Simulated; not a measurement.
Series: H-ended zinc-blende AlAs [110] rods of face-fused cages. Isolated molecules, 0 K electronic values unless said otherwise. Each species was relaxed from one start; no search for lower structures was made at this level. All members: neutral, multiplicity 1. Level: PBE-D3(BJ)/def2-SVP.  The ionisation energy is E(N − 1 electrons) − E(N electrons) at the parent's geometry.

| species | n (atoms other than H) | 1/n | vertical ionisation energy (Delta-SCF) (eV) |
|---|---|---|---|
| Al23As23H52 rod of 10 cages | 46 | 0.0217 | 5.98 |
| Al19As19H44 rod of 8 cages | 38 | 0.0263 | 6.24 |
| Al15As15H36 rod of 6 cages | 30 | 0.0333 | withheld |
| Al11As11H28 rod of 4 cages | 22 | 0.0455 | 7.06 |
| Al7As7H20 rod of 2 cages | 14 | 0.0714 | 7.77 |

Problem. Fit vertical ionisation energy (Delta-SCF) = a + b·x to the 4 complete rows by least squares, with x = 1/n. Give a, b and the rms residual, and predict the withheld value.

Solution. Means of the 4 rows: x̄ = 0.041225, ȳ = 6.7625 eV. Σ(x − x̄)² = 0.0015328 and Σ(x − x̄)(y − ȳ) = 0.05475, so b = 35.719 and a = ȳ − b·x̄ = 5.290 eV. The rms residual is 0.091 eV. At x = 0.0333 the line gives 6.48 eV. The run for Al15As15H36 rod of 6 cages gave 6.58 eV, so the line is off by 0.10 eV, within twice the rms residual.

Codes: unnamed code.
